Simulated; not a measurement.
The gradient vanishes at this geometry of H11Si6 (charge +1), reached from a start meant as [H11Si6]+ (point group C1).

```xyz
17

Si    -0.0180     0.0145     1.8420
Si    -1.9582    -0.9106     0.9630
Si    -0.9838     1.4292     0.2366
Si     0.2803     1.3222    -1.7533
Si     1.3929    -0.7368    -1.4457
Si     1.9419    -0.8283     0.8494
H     -0.2205     0.4283     3.2555
H     -3.2353    -0.7349     1.6999
H     -1.9351    -1.9749    -0.0730
H     -1.9302     2.4995     0.6566
H     -2.1946     0.3281    -0.1563
H     -0.6044     1.4313    -2.9463
H      1.2046     2.4872    -1.6191
H      2.5957    -0.8379    -2.3193
H      0.4150    -1.8285    -1.7398
H      3.0399     0.1179     1.2009
H      2.2100    -2.2060     1.3492
```
Charge +1, spin multiplicity 1.

Minimum or saddle, according to PBE0/def2-SVP, restricted?

Minimum. Modes (cm⁻¹): 77, 78, 103, 158, 172, 288, 321, 343, 359, 370, 380, 396 (the lowest ones). Another start of this set ends 2.56 kJ/mol lower at this level (bonds 12 H–Si, 6 Si–Si; Cs).
